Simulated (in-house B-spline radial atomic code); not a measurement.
Whole-atom quantities along the 67-electron series, configuration 1s2 2s2 2p6 3s2 3p6 3d10 4s2 4p6 4d10 4f14 5s2 5p1/2(2) 5p3/2(3). Breit and QED terms are first order and not part of the total energy; the density at the nucleus is averaged over the nuclear charge. Computed with a B-spline radial code for spherical atoms: Dirac-Hartree-Fock, jj configuration that fills j = l - 1/2 first, finite nuclei.

For ions that NIST doesn't list, the configuration is carried over from the isoelectronic series.

```csv
ion,Z,E/Z² (Eh),Σ<r²> (bohr²),n(0)/Z³ (bohr⁻³),Lamb diamagnetic shielding (ppm),repulsion over attraction,Breit energy (eV),vacuum polarisation (eV)
Pa24+,91,-3.2671,8.6955,6.6896,13299.7,0.12015,953.69,-204.43
U25+,92,-3.2857,8.3445,6.9214,13543.5,0.11877,992.05,-217.45
Np26+,93,-3.3045,8.0146,7.3577,13793.3,0.11738,1031.76,-231.88
Pu27+,94,-3.3232,7.704,7.6212,14045.3,0.11601,1072.59,-246.64
Am28+,95,-3.342,7.4112,8.0112,14303,0.11464,1114.81,-262.71
Cm29+,96,-3.361,7.1346,8.5163,14566.3,0.11326,1158.44,-280.16
Bk30+,97,-3.3801,6.8732,8.975,14833.9,0.1119,1203.4,-298.51
Cf31+,98,-3.3992,6.6257,9.4346,15106.5,0.11054,1249.77,-318
Es32+,99,-3.4185,6.391,9.9473,15384.8,0.10918,1297.64,-338.9
Fm33+,100,-3.4379,6.1684,10.46,15668.5,0.10783,1347.01,-361.09
Md34+,101,-3.4574,5.9569,11.042,15958.7,0.10649,1398,-384.94
No35+,102,-3.4771,5.7558,11.665,16255.4,0.10514,1450.63,-410.45
Lr36+,103,-3.497,5.5644,12.267,16558.2,0.10381,1504.9,-437.46
Rf37+,104,?,?,?,?,?,?,?
Db38+,105,-3.5373,5.208,13.731,17187.1,0.10113,1618.93,-497.92
Sg39+,106,-3.5579,5.042,14.542,17513.4,0.099797,1678.77,-531.44
Bh40+,107,-3.5786,4.8834,15.412,17848.2,0.098464,1740.59,-567.39
Hs41+,108,?,?,?,?,?,?,?
Mt42+,109,-3.6208,4.5866,17.265,18544.2,0.095808,1870.43,-646.91
Ds43+,110,-3.6424,4.4476,18.265,18906.5,0.094483,1938.63,-690.94
Rg44+,111,?,?,?,?,?,?,?
Cn45+,112,-3.6865,4.1867,20.618,19665.5,0.091823,2082.32,-789.9
Fl47+,114,-3.732,3.9465,23.293,20472.1,0.089162,2236.24,-904.18
Mc48+,115,-3.7554,3.8335,24.848,20896.5,0.087825,2317.46,-968.47
Lv49+,116,-3.7791,3.7248,26.443,21334.1,0.086491,2401.54,-1037.21
Ts50+,117,-3.8034,3.6202,28.219,21788.1,0.08515,2488.83,-1111.81
Og51+,118,-3.8282,3.5195,30.138,22258.8,0.083806,2579.43,-1192.39
```

Problem. Fill in the row of Rf37+.

Solution. E/Z² (Eh): -3.5171; Σ<r²> (bohr²): 5.382; n(0)/Z³ (bohr⁻³): 12.974; Lamb diamagnetic shielding (ppm): 16868.8; repulsion over attraction: 0.10247; Breit energy (eV): 1561; vacuum polarisation (eV): -466.65.

Problem. Fill in the row of Hs41+.

Solution. E/Z² (Eh): -3.5996; Σ<r²> (bohr²): 4.7317; n(0)/Z³ (bohr⁻³): 16.376; Lamb diamagnetic shielding (ppm): 18192.5; repulsion over attraction: 0.09713; Breit energy (eV): 1804.52; vacuum polarisation (eV): -606.13.

Problem. Fill in the row of Rg44+.

Solution. E/Z² (Eh): -3.6643; Σ<r²> (bohr²): 4.3144; n(0)/Z³ (bohr⁻³): 19.427; Lamb diamagnetic shielding (ppm): 19280.8; repulsion over attraction: 0.093151; Breit energy (eV): 2009.29; vacuum polarisation (eV): -738.79.

Problem. With what power of Z does the column «Breit energy (eV)» change over this range?

Solution. A fit of the logarithm of its size against log Z from Z = 91 to 118 has slope 3.82.

Run times: 27 timed runs behind this took 0.62 to 2.4 s of wall time each (median 1 s), on one thread (processor not recorded).
